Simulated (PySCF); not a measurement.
C$_{2}$H$_{3}$O, charge -1, singlet, geometry from GFN2-xTB; PySCF with M062X/6-31+G*, ddCOSMO(dichloromethane).

Here is a job for PySCF.
```python
from pyscf import gto, scf, dft, solvent

mol = gto.Mole()
mol.atom = '''
    C     0.127583    0.839095   -0.405871
    O     0.013057   -0.004490    0.836683
    C     0.012670   -0.632532   -0.405193
    H    -0.935522    1.248997   -0.582296
    H    -0.913411   -1.197667   -0.639897
    H     0.902964   -1.254789   -0.604892
'''
mol.basis = '6-31+g*'
mol.charge = -1
mol.spin = 0
mol.verbose = 4
mol.build()

mf = dft.RKS(mol)
mf.xc = 'm062x'
mf = mf.ddCOSMO()
mf.with_solvent.eps = 8.93
mf.kernel()
```

What the program printed (banner, timings and long lists left out):

```
PySCF version 2.14.0

[INPUT] verbose = 4
[INPUT] num. atoms = 6
[INPUT] num. electrons = 24
[INPUT] charge = -1
[INPUT] spin (= nelec alpha-beta = 2S) = 0
[INPUT] symmetry False subgroup None
[INPUT] Mole.unit = angstrom
[INPUT] Symbol           X                Y                Z      unit          X                Y                Z       unit  Magmom
[INPUT]  1 C      0.127583000000   0.839095000000  -0.405871000000 AA    0.241096928150   1.585659742492  -0.766985031903 Bohr   0.0
[INPUT]  2 O      0.013057000000  -0.004490000000   0.836683000000 AA    0.024674154008  -0.008484870299   1.581101723079 Bohr   0.0
[INPUT]  3 C      0.012670000000  -0.632532000000  -0.405193000000 AA    0.023942829998  -1.195312245023  -0.765703797591 Bohr   0.0
[INPUT]  4 H     -0.935522000000   1.248997000000  -0.582296000000 AA   -1.767880363505   2.360262260403  -1.100379963430 Bohr   0.0
[INPUT]  5 H     -0.913411000000  -1.197667000000  -0.639897000000 AA   -1.726096629165  -2.263262618429  -1.209230077931 Bohr   0.0
[INPUT]  6 H      0.902964000000  -1.254789000000  -0.604892000000 AA    1.706354660342  -2.371207554117  -1.143080214940 Bohr   0.0

nuclear repulsion = 67.501181794738
number of shells = 30
number of NR pGTOs = 105
number of NR cGTOs = 60
basis = 6-31+g*
ecp = {}

******** <class 'pyscf.solvent._attach_solvent.ddCOSMORKS'> ********
method = ddCOSMORKS
initial guess = minao
damping factor = 0
level_shift factor = 0
DIIS = <class 'pyscf.scf.diis.CDIIS'>
diis_start_cycle = 1
diis_space = 8
diis_damp = 0
SCF conv_tol = 1e-09
SCF conv_tol_grad = None
SCF max_cycles = 50
direct_scf = True
direct_scf_tol = 1e-13
XC library pyscf.dft.libxc version 7.1.2
    S. Lehtola, C. Steigemann, M. J. T. Oliveira, and M. A. L. Marques,  SoftwareX 7, 1–5 (2018)
XC functionals = m062x
    Y. Zhao and D. G. Truhlar,  Theor. Chem. Acc. 120, 215 (2008)
    Y. Zhao and D. G. Truhlar,  Theor. Chem. Acc. 120, 215 (2008)
radial grids:
    Treutler-Ahlrichs [JCP 102, 346 (1995); DOI:10.1063/1.469408] (M4) radial grids

becke partition: Becke, JCP 88, 2547 (1988); DOI:10.1063/1.454033
pruning grids: <function nwchem_prune>
grids dens level: 3
symmetrized grids: False
atomic radii adjust function: <function treutler_atomic_radii_adjust>
small_rho_cutoff = 0
******** <class 'pyscf.solvent.ddcosmo.ddCOSMO'> ********
lebedev_order = 17 (110 grids per sphere)
lmax = 6
eta = 0.1
eps = 8.93
frozen = False
equilibrium_solvation = False
radial grids:
    Treutler-Ahlrichs [JCP 102, 346 (1995); DOI:10.1063/1.469408] (M4) radial grids

becke partition: Becke, JCP 88, 2547 (1988); DOI:10.1063/1.454033
pruning grids: <function nwchem_prune>
grids dens level: 3
symmetrized grids: False
atomic radii adjust function: <function treutler_atomic_radii_adjust>
Set gradient conv threshold to 3.16228e-05
Initial guess from minao.
tot grids = 71744
tot grids = 71742
ddCOSMO E_diel = -4.79222700331922e-05
Solvent Energy = -4.79222700331922e-05
init E= -153.37418608444
  HOMO = -0.212199454626236  LUMO = 0.0128251520658491  gap/eV = 6.12323
ddCOSMO E_diel = -0.105907958126991
Solvent Energy = -0.105907958126991
cycle= 1 E= -153.079779667708  delta_E= 0.294  |g|= 0.546  |ddm|= 2.41
  HOMO = -0.095053748007075  LUMO = 0.06839421800565  gap/eV = 4.44765
ddCOSMO E_diel = -0.0890157294488798
Solvent Energy = -0.0890157294488798
cycle= 2 E= -153.046987637701  delta_E= 0.0328  |g|= 0.736  |ddm|= 1.79
  HOMO = -0.164465974232511  LUMO = 0.0668755800134  gap/eV = 6.29512
ddCOSMO E_diel = -0.0952947273512414
Solvent Energy = -0.0952947273512414
cycle= 3 E= -153.154679157991  delta_E= -0.108  |g|= 0.054  |ddm|= 0.654
  HOMO = -0.181847491919916  LUMO = 0.0661549782388238  gap/eV = 6.74849
ddCOSMO E_diel = -0.096331522365946
Solvent Energy = -0.096331522365946
cycle= 4 E= -153.155299903504  delta_E= -0.000621  |g|= 0.0318  |ddm|= 0.19
  HOMO = -0.17756863316368  LUMO = 0.0661059470418413  gap/eV = 6.63072
ddCOSMO E_diel = -0.0959700055868242
Solvent Energy = -0.0959700055868242
cycle= 5 E= -153.155593163661  delta_E= -0.000293  |g|= 0.00789  |ddm|= 0.124
  HOMO = -0.179046898380955  LUMO = 0.0659225466780762  gap/eV = 6.66596
ddCOSMO E_diel = -0.096171412731824
Solvent Energy = -0.096171412731824
cycle= 6 E= -153.155627463777  delta_E= -3.43e-05  |g|= 0.0015  |ddm|= 0.0451
  HOMO = -0.17918557066534  LUMO = 0.0658235380198344  gap/eV = 6.66704
ddCOSMO E_diel = -0.096226576311333
Solvent Energy = -0.096226576311333
cycle= 7 E= -153.155630497301  delta_E= -3.03e-06  |g|= 0.000792  |ddm|= 0.0131
  HOMO = -0.179183057580319  LUMO = 0.0658249913287778  gap/eV = 6.66701
ddCOSMO E_diel = -0.0962410673172811
Solvent Energy = -0.0962410673172811
cycle= 8 E= -153.155630786947  delta_E= -2.9e-07  |g|= 0.00017  |ddm|= 0.00365
  HOMO = -0.179204222342006  LUMO = 0.0658225648443396  gap/eV = 6.66752
ddCOSMO E_diel = -0.0962467681121823
Solvent Energy = -0.0962467681121823
cycle= 9 E= -153.15563081263  delta_E= -2.57e-08  |g|= 2.67e-05  |ddm|= 0.002
  HOMO = -0.179205665632383  LUMO = 0.0658231645748115  gap/eV = 6.66757
ddCOSMO E_diel = -0.0962475667522605
Solvent Energy = -0.0962475667522605
cycle= 10 E= -153.15563081361  delta_E= -9.79e-10  |g|= 6.28e-06  |ddm|= 0.000366
  HOMO = -0.17920598385122  LUMO = 0.0658233038630107  gap/eV = 6.66759
ddCOSMO E_diel = -0.0962476298887746
Solvent Energy = -0.0962476298887746
Extra cycle  E= -153.155630813652  delta_E= -4.28e-11  |g|= 3.16e-06  |ddm|= 3.89e-05
converged SCF energy = -153.155630813652
```
